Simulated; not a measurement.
Species: Te2+. Configuration: [Kr] 4d10 5s2 5p2. All-electron calculation, Dirac Kohn-Sham, PBE, spin-unpolarised, spherical densities, finite nucleus; open shells fill j = l - 1/2 first; Fermi nuclear charge, rms radius 4.7423 fm. Program: a radial shooting solver on a logarithmic mesh with Libxc functionals.

Normalised radial functions P(r) = r R(r) (large component), r in bohr:

r           4s1/2    4p1/2    5p1/2
0.002058   0.1126   0.0076   0.0025
0.002789   0.1431   0.0116   0.0038
0.00378    0.1790   0.0180   0.0060
0.005164   0.2202   0.0285   0.0095
0.006998   0.2607   0.0451   0.0150
0.009485   0.2946   0.0711   0.0236
0.01285    0.3096   0.1110   0.0368
0.01742    0.2876   0.1694   0.0562
0.02361    0.2074   0.2490   0.0826
0.032      0.0530   0.3452   0.1145
0.04337   -0.1672   0.4370   0.1447
0.05877   -0.3946   0.4773   0.1576
0.07965   -0.5060   0.3946   0.1292
0.108     -0.3542   0.1278   0.0395
0.1475     0.1128  -0.3036  -0.1041
0.1999     0.6271  -0.6657  -0.2203
0.2709     0.7232  -0.6385  -0.1990
0.3671     0.1166  -0.0573   0.0105
0.4975    -0.8303   0.7815   0.2805
0.6743    -1.3415   1.2725   0.3523
0.9139    -1.0884   1.1077   0.0838
1.239     -0.5201   0.5987  -0.3685
1.679     -0.1445   0.2005  -0.7020
2.275     -0.0213   0.0385  -0.7276
3.108     -0.0013   0.0034  -0.4802
4.212     0.0000   0.0001  -0.2036
5.708     0.0000   0.0000  -0.0493
7.736     0.0000   0.0000  -0.0057
10.48     0.0000   0.0000  -0.0003
14.21     0.0000   0.0000  0.0000

4s1/2: eigenvalue -183.27 eV, 3 radial nodes at r = 0.0347, 0.138, 0.382 bohr, <r> = 0.765 bohr, 90 % of the charge inside 1.10 bohr. 4p1/2: eigenvalue -140.08 eV, 2 radial nodes at r = 0.119, 0.375 bohr, <r> = 0.801 bohr, 90 % of the charge inside 1.17 bohr. 5p1/2: eigenvalue -22.837 eV, 3 radial nodes at r = 0.118, 0.363, 0.970 bohr, <r> = 2.29 bohr, 90 % of the charge inside 3.36 bohr.

The calculation behind this took 0.14 s of wall time on one thread (processor not recorded).
